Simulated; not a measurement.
Values are calculated unless marked as measured or tabulated.
Task: The table gives one normalised radial function P(r) = r R(r) of Ac74+ in [Ne] 3s2 3p3 (r in bohr). Code: a radial shooting solver on a logarithmic mesh with Libxc functionals. Model: scalar-relativistic Kohn-Sham, PBE, spin-polarised, spherical densities, finite nucleus; open shells are filled with parallel spins first (spin-orbit coupling, left out, can overturn this in heavy ions); Fermi nuclear charge, rms radius 5.6697 fm.

r,P
0.001198,1.2093
0.00165,1.4697
0.002272,1.7506
0.003129,2.0257
0.004309,2.2460
0.005934,2.3311
0.008171,2.1659
0.01125,1.6146
0.0155,0.5702
0.02134,-0.9444
0.02963,-2.6871
0.0408,-3.9712
0.05618,-4.1877
0.07737,-3.1818
0.1066,-1.6370
0.1467,-0.5092
0.2021,-0.0806
0.2783,-0.0051
0.3832,-0.0001

Which n and l does it have? It may be an empty orbital.

Result: n = 2, l = 0: the number of nodes gives n - l - 1 = 1, the rise at small r (about r^(l+1), flatter next to the nucleus through relativity) gives l, and the extent must fit the shell. The curve is that of 2s up; the table hardly tells the two spins apart. 2s up: eigenvalue -26232 eV, 1 radial node at r = 0.0177 bohr, <r> = 0.0596 bohr, 90 % of the charge inside 0.0928 bohr.

Time and hardware: the calculation behind this needed 0.11 s (wall time) on one thread (processor not recorded).
